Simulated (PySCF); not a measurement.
The aim was a calculation of C₂H₁₀Ga₂O₂, singlet, at a GFN2-xTB geometry (such geometries of metal compounds can be far from the true shape) (in this run its highest filled SCF level lies above zero, an artefact of the minimal basis, so its values depend strongly on the basis) with BLYP/STO-3G (PySCF).

Input for PySCF:
```python
from pyscf import gto, scf, dft

mol = gto.Mole()
mol.atom = '''
    Ga    1.46277704   -0.25689119   -0.02286225
    Ga   -1.46772919    0.28640224   -0.20417473
    O     0.21763087    1.25248104    0.03527047
    C     0.45917358    2.63707123    0.27971933
    H     1.34972456    2.74675217    0.90595294
    H     0.61718755    3.16656778   -0.66400551
    H    -0.40255524    3.07195260    0.79505032
    H     2.11469829   -0.48051900    1.35995838
    H     2.22821843   -0.29267559   -1.36260812
    O    -0.23089643   -1.22988886   -0.15459538
    C    -0.49277585   -2.63188593   -0.12324978
    H    -1.47069655   -2.80969659    0.33426539
    H    -0.49192127   -3.04031612   -1.13771159
    H     0.28025229   -3.13418361    0.46610250
    H    -2.31657865    0.34140993    1.08565313
    H    -2.03024358    0.49666626   -1.62596650
'''
mol.basis = 'sto-3g'
mol.verbose = 4
mol.build()

mf = dft.RKS(mol)
mf.xc = 'blyp'
mf.max_cycles = 200
mf.conv_tol = 1e-2
mf.kernel()
```

It wrote (shortened):

```
PySCF version 2.14.0

[INPUT] verbose = 4
[INPUT] num. atoms = 16
[INPUT] num. electrons = 100
[INPUT] charge = 0
[INPUT] spin (= nelec alpha-beta = 2S) = 0
[INPUT] symmetry False subgroup None
[INPUT] Mole.unit = angstrom
[INPUT] Symbol           X                Y                Z      unit          X                Y                Z       unit  Magmom
[...]
nuclear repulsion = 810.539704402356
number of shells = 38
number of NR pGTOs = 198
number of NR cGTOs = 66
basis = sto-3g
ecp = {}

******** <class 'pyscf.dft.rks.RKS'> ********
method = RKS
initial guess = minao
damping factor = 0
level_shift factor = 0
DIIS = <class 'pyscf.scf.diis.CDIIS'>
diis_start_cycle = 1
diis_space = 8
diis_damp = 0
SCF conv_tol = 0.01
SCF conv_tol_grad = None
SCF max_cycles = 50
direct_scf = True
direct_scf_tol = 1e-13
XC library pyscf.dft.libxc version 7.1.2
    S. Lehtola, C. Steigemann, M. J. T. Oliveira, and M. A. L. Marques,  SoftwareX 7, 1–5 (2018)
XC functionals = blyp
    A. D. Becke,  Phys. Rev. A 38, 3098 (1988)
    C. Lee, W. Yang, and R. G. Parr,  Phys. Rev. B 37, 785 (1988)
    B. Miehlich, A. Savin, H. Stoll, and H. Preuss,  Chem. Phys. Lett. 157, 200 (1989)
radial grids:
    Treutler-Ahlrichs [JCP 102, 346 (1995); DOI:10.1063/1.469408] (M4) radial grids

becke partition: Becke, JCP 88, 2547 (1988); DOI:10.1063/1.454033
pruning grids: <function nwchem_prune>
grids dens level: 3
symmetrized grids: False
atomic radii adjust function: <function treutler_atomic_radii_adjust>
small_rho_cutoff = 0
<class 'pyscf.dft.rks.RKS'> does not have attributes  max_cycles
Set gradient conv threshold to 0.1
Initial guess from minao.
tot grids = 196288
init E= -4029.96364495673
[...]
cycle= 1 E= -4033.40252439648  delta_E= -3.44  |g|= 1.08  |ddm|= 4.62
[...]
cycle= 2 E= -3937.8717565765  delta_E= 95.5  |g|= 11.6  |ddm|= 18.4
[...]
cycle= 3 E= -4032.68981489122  delta_E= -94.8  |g|= 2.09  |ddm|= 17.8

WARN: HOMO 0.120533550393448 == LUMO 0.120950409519796

cycle= 4 E= -4029.79336284254  delta_E=  2.9  |g|= 3.53  |ddm|= 6.46

WARN: HOMO 0.11229814958166 == LUMO 0.112983756821508

cycle= 5 E= -4031.34109866354  delta_E= -1.55  |g|= 2.93  |ddm|= 5.37

WARN: HOMO 0.125862838302184 == LUMO 0.126397943594891

cycle= 6 E= -4024.72771829246  delta_E= 6.61  |g|= 5.62  |ddm|= 5.07

WARN: HOMO 0.112414999002951 == LUMO 0.112455753292697

cycle= 7 E= -4030.08229349239  delta_E= -5.35  |g|= 4.03  |ddm|= 3.44

WARN: HOMO 0.111202486869835 == LUMO 0.111582324807252

[...]

cycle= 9 E= -4029.88630584377  delta_E= -0.181  |g|= 4.23  |ddm|= 0.203
[...]
cycle= 10 E= -4033.30879335007  delta_E= -3.42  |g|= 1.18  |ddm|= 4.96
[...]
cycle= 11 E= -4033.45933847891  delta_E= -0.151  |g|= 1.27  |ddm|= 3.86
[...]
cycle= 12 E= -4031.36132897273  delta_E=  2.1  |g|= 2.48  |ddm|=  3.5
[...]
cycle= 13 E= -4033.73654009757  delta_E= -2.38  |g|= 0.739  |ddm|=    4
[...]
cycle= 14 E= -4028.73005971529  delta_E= 5.01  |g|=  4.2  |ddm|= 6.05
[...]
cycle= 15 E= -4033.363011798  delta_E= -4.63  |g|= 1.36  |ddm|= 4.75
[...]
cycle= 16 E= -4031.46068756603  delta_E=  1.9  |g|= 2.69  |ddm|=  3.2
[...]
cycle= 17 E= -4033.25592534401  delta_E= -1.8  |g|= 1.58  |ddm|= 3.19

WARN: HOMO 0.0966570561808064 == LUMO 0.0968350676903042

cycle= 18 E= -4031.84888728132  delta_E= 1.41  |g|=  2.7  |ddm|= 2.93
[...]
cycle= 19 E= -4025.04506102139  delta_E=  6.8  |g|= 4.42  |ddm|= 5.72
[...]
cycle= 20 E= -4033.73529820824  delta_E= -8.69  |g|= 0.659  |ddm|= 5.99

WARN: HOMO 0.0955562705614288 == LUMO 0.0961669079159682

cycle= 21 E= -4028.81675839584  delta_E= 4.92  |g|= 4.13  |ddm|= 5.71
[...]
cycle= 22 E= -4031.359808485  delta_E= -2.54  |g|=  2.6  |ddm|= 5.67
[...]
cycle= 23 E= -4030.95412577808  delta_E= 0.406  |g|= 3.04  |ddm|= 3.46
[...]
cycle= 24 E= -4033.53576160888  delta_E= -2.58  |g|= 1.15  |ddm|= 3.59
[...]
cycle= 25 E= -4031.51694525664  delta_E= 2.02  |g|= 2.55  |ddm|= 3.68
[...]
cycle= 26 E= -4031.60700697893  delta_E= -0.0901  |g|= 2.45  |ddm|= 0.185
[...]
cycle= 27 E= -4033.89083594871  delta_E= -2.28  |g|= 0.34  |ddm|= 3.65
[...]
cycle= 28 E= -4033.86641895818  delta_E= 0.0244  |g|= 0.452  |ddm|= 1.04
[...]
cycle= 29 E= -4031.81534199754  delta_E= 2.05  |g|= 2.08  |ddm|= 3.57
[...]
cycle= 30 E= -4031.95260533774  delta_E= -0.137  |g|= 1.93  |ddm|= 0.414
[...]
cycle= 31 E= -4033.85006895224  delta_E= -1.9  |g|= 0.399  |ddm|= 3.81
[...]
cycle= 32 E= -4033.88730325047  delta_E= -0.0372  |g|= 0.344  |ddm|= 1.65
[...]
cycle= 33 E= -4033.89280147073  delta_E= -0.0055  |g|= 0.333  |ddm|= 0.422
[...]
cycle= 34 E= -4033.88353608051  delta_E= 0.00927  |g|= 0.368  |ddm|= 0.382
[...]
cycle= 35 E= -4033.88468629864  delta_E= -0.00115  |g|= 0.364  |ddm|= 0.0612
[...]
cycle= 36 E= -4033.92071171823  delta_E= -0.036  |g|= 0.155  |ddm|= 0.447
[...]
cycle= 37 E= -4033.92909571372  delta_E= -0.00838  |g|= 0.0356  |ddm|= 0.325
[...]
Extra cycle  E= -4033.8742597916  delta_E= 0.0548  |g|= 0.39  |ddm|= 0.797
converged SCF energy = -4033.8742597916
```

Q: What went wrong, and how is it mended?

A: mf.max_cycles is no attribute (max_cycle is), and conv_tol is loose. The run ends without an error, but with the wrong result: -4033.87426 Eh against -4033.92960 Eh for the correct input (34.72 kcal/mol). Mend: drop both lines.
```diff
 mf.xc = 'blyp'
-mf.max_cycles = 200
-mf.conv_tol = 1e-2
 mf.kernel()
```
